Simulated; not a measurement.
Input (CCSD(T)/aug-cc-pVDZ):

Input:
```yaml
crystal:
  periodic: [false, false, false]
  atoms:
    - {symbol: C, position_ang: [2.95174022, 0.07416999, -0.26875789]}
    - {symbol: C, position_ang: [1.70843588, -0.35512084, 0.50494598]}
    - {symbol: C, position_ang: [0.42237823, 0.25344306, -0.04716085]}
    - {symbol: C, position_ang: [-0.83436432, -0.17528209, 0.73806860]}
    - {symbol: C, position_ang: [-2.11189401, 0.36570354, 0.20598170]}
    - {symbol: O, position_ang: [-2.57499346, -0.07671520, -1.00860608]}
    - {symbol: H, position_ang: [2.88262400, -0.22134468, -1.31842266]}
    - {symbol: H, position_ang: [3.85579767, -0.37623794, 0.14519872]}
    - {symbol: H, position_ang: [3.07673675, 1.15916090, -0.23990767]}
    - {symbol: H, position_ang: [1.81621641, -0.07410780, 1.55778132]}
    - {symbol: H, position_ang: [1.62575247, -1.44705639, 0.49001765]}
    - {symbol: H, position_ang: [0.30399950, -0.02886424, -1.09811990]}
    - {symbol: H, position_ang: [0.49455152, 1.34537663, -0.03192880]}
    - {symbol: H, position_ang: [-0.72976786, 0.13810008, 1.78064872]}
    - {symbol: H, position_ang: [-0.87763531, -1.27396759, 0.75513544]}
    - {symbol: H, position_ang: [-2.41809133, 1.38547922, 0.39883567]}
    - {symbol: H, position_ang: [-2.24801234, -0.97029870, -1.16885518]}
basis:
  gaussian:
    orbitals: aug-cc-pVDZ
magnetization: {spin_polarized: true, initial_magnetization: 1}
correlation: {method: ccsd_t, electrons: outside_noble_gas}
output: {forces: true}
```

Output:

```
Functional definition: HF
integrals: 2.72 GiB planned
2332 factors; integrals over basis functions are off by at most 8.7e-4 eV
1.15 GiB of device memory are held for the factors and their scratch space
mean field: 1.55 GiB planned
mean field evaluation 1: about -7357.1255 eV, gradient 3.3e1 eV
mean field evaluation 2: about -7357.1259 eV, gradient 3.3e1 eV
mean field evaluation 4: about -7363.1909 eV, gradient 3.9e0 eV
mean field evaluation 8: about -7363.3247 eV, gradient 2.5e-1 eV
mean field evaluation 16: about -7363.3070 eV, gradient 1.2e0 eV
mean field evaluation 32: about -7359.2505 eV, gradient 1.7e0 eV
mean field -7363.32600984 eV, -270.5972398199 hartree, gradient 2.3e-6 eV, S^2 0.761937; 0 other end points of the search recorded, 0 dependent functions left out
6 core orbitals not correlated
reference -7363.32600984 eV, -270.5972398199 hartree; 19, 18 occupied and 212, 213 virtual orbitals, 2332 factors
densities: 26.07 GiB planned
second order -25.07253974 eV of doubles, -0.00000000 eV of singles
coupled cluster: 18.01 GiB planned
cycle   1  -26.25462223 eV  change    -1.2e0 eV  update   1.1e-1
cycle   2  -26.91385381 eV  change   -6.6e-1 eV  update   3.2e-2
cycle   3  -27.06593662 eV  change   -1.5e-1 eV  update   1.8e-2
cycle   4  -27.06768419 eV  change   -1.7e-3 eV  update   6.3e-3
cycle   5  -27.06652290 eV  change    1.2e-3 eV  update   3.2e-3
cycle   6  -27.06701302 eV  change   -4.9e-4 eV  update   1.2e-3
cycle   7  -27.06686403 eV  change    1.5e-4 eV  update   4.4e-4
cycle   8  -27.06687025 eV  change   -6.2e-6 eV  update   1.8e-4
cycle   9  -27.06689694 eV  change   -2.7e-5 eV  update   7.8e-5
cycle  10  -27.06685959 eV  change    3.7e-5 eV  update   3.3e-5
cycle  11  -27.06686703 eV  change   -7.4e-6 eV  update   1.4e-5
cycle  12  -27.06688056 eV  change   -1.4e-5 eV  update   5.9e-6
cycle  13  -27.06688490 eV  change   -4.3e-6 eV  update   2.8e-6
perturbative correction -0.88641523 eV, -0.0325751589 hartree
the calculation of the forces begins
1.15 GiB of device memory are held for the factors and their scratch space
Total energy: -7391.27930997 eV, -271.6245046523 hartree
Atom 0 at     2.951740     0.074170    -0.268758 Å, force    -0.065347    -0.006285     0.016142 eV/Å
Atom 1 at     1.708436    -0.355121     0.504946 Å, force    -0.028192     0.018297    -0.019647 eV/Å
Atom 2 at     0.422378     0.253443    -0.047161 Å, force    -0.060396    -0.043960     0.064324 eV/Å
Atom 3 at    -0.834364    -0.175282     0.738069 Å, force     0.293113    -0.060192    -0.013192 eV/Å
Atom 4 at    -2.111894     0.365704     0.205982 Å, force    -0.160447    -0.058285     0.328394 eV/Å
Atom 5 at    -2.574993    -0.076715    -1.008606 Å, force    -0.316731    -0.019091    -0.645613 eV/Å
Atom 6 at     2.882624    -0.221345    -1.318423 Å, force    -0.042921    -0.142019    -0.461536 eV/Å
Atom 7 at     3.855798    -0.376238     0.145199 Å, force     0.390623    -0.202313     0.189362 eV/Å
Atom 8 at     3.076737     1.159161    -0.239908 Å, force     0.043933     0.483540     0.025305 eV/Å
Atom 9 at     1.816216    -0.074108     1.557781 Å, force     0.043785     0.136520     0.455886 eV/Å
Atom 10 at     1.625752    -1.447056     0.490018 Å, force    -0.041584    -0.474135    -0.022305 eV/Å
Atom 11 at     0.303999    -0.028864    -1.098120 Å, force    -0.053213    -0.140020    -0.473439 eV/Å
Atom 12 at     0.494552     1.345377    -0.031929 Å, force     0.033535     0.496821     0.019865 eV/Å
Atom 13 at    -0.729768     0.138100     1.780649 Å, force     0.038400     0.154799     0.454679 eV/Å
Atom 14 at    -0.877635    -1.273968     0.755135 Å, force    -0.025883    -0.453054    -0.005427 eV/Å
Atom 15 at    -2.418091     1.385479     0.398836 Å, force    -0.128870     0.477651     0.074710 eV/Å
Atom 16 at    -2.248012    -0.970299    -1.168855 Å, force     0.080195    -0.168274     0.012492 eV/Å
Dipole moment:     0.299123    -0.179351     0.078533 e Å
```
